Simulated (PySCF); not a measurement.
BCl2, charge +1, singlet, at a GFN2-xTB geometry (a state made from the parent by changing its charge). Base run: PBE0/aug-cc-pVDZ in PySCF.

Geometry (Å):
```xyz
3

Cl     0.0000     0.0000    -1.5715
B      0.0000     0.0000     0.0000
Cl     0.0000     0.0000     1.5715
```
Charge +1, spin multiplicity 1.
All else is at PySCF's defaults.

Each row names what was changed in the base input (with any setting that the change needs).

```json
[
 {"change": "base", "basis functions": "77", "E (Eh)": "-944.65072", "HOMO (eV)": "-17.14", "HOMO-LUMO gap (eV)": "9.05"},
 {"change": "basis = cc-pVTZ-DK; relativity = spin-free X2C", "basis functions": "98", "E (Eh)": "-947.53330", "HOMO (eV)": "-17.11", "HOMO-LUMO gap (eV)": "9.05"},
 {"change": "basis = cc-pVDZ-DK; relativity = spin-free X2C; nucleus = Gaussian (with nucmod='G')", "basis functions": "50", "E (Eh)": "-947.48806", "HOMO (eV)": "-17.15", "HOMO-LUMO gap (eV)": "9.15"},
 {"change": "basis = cc-pVTZ-DK; relativity = spin-free X2C; nucleus = Gaussian (with nucmod='G')", "basis functions": "98", "E (Eh)": "-947.53231", "HOMO (eV)": "-17.11", "HOMO-LUMO gap (eV)": "9.05"},
 {"change": "basis = cc-pVDZ-DK; relativity = spin-free X2C", "basis functions": "50", "E (Eh)": "-947.48901", "HOMO (eV)": "-17.15", "HOMO-LUMO gap (eV)": "9.15"},
 {"change": "basis = ANO-RCC-VDZP; relativity = none", "basis functions": "50", "E (Eh)": "-943.91448", "HOMO (eV)": "-17.13", "HOMO-LUMO gap (eV)": "8.97"},
 {"change": "basis = ANO-RCC-VDZP; relativity = spin-free X2C; nucleus = Gaussian (with nucmod='G')", "basis functions": "50", "E (Eh)": "-947.52880", "HOMO (eV)": "-17.10", "HOMO-LUMO gap (eV)": "8.96"},
 {"change": "basis = cc-pVDZ-DK; relativity = none", "basis functions": "50", "E (Eh)": "-943.95111", "HOMO (eV)": "-17.18", "HOMO-LUMO gap (eV)": "9.16"},
 {"change": "basis = cc-pVTZ-DK; relativity = none", "basis functions": "98", "E (Eh)": "-943.91505", "HOMO (eV)": "-17.14", "HOMO-LUMO gap (eV)": "9.05"},
 {"change": "basis = ANO-RCC-VDZP; relativity = spin-free X2C", "basis functions": "50", "E (Eh)": "-947.52979", "HOMO (eV)": "-17.10", "HOMO-LUMO gap (eV)": "8.96"}
]
```

Absolute energies of different levels of theory aren't comparable as measures of quality.

Basis sets contracted for a relativistic Hamiltonian are a mismatch without it, so the rows without relativity aren't non-relativistic limits. No row has spin-orbit coupling; sets with core potentials leave out the core electrons.
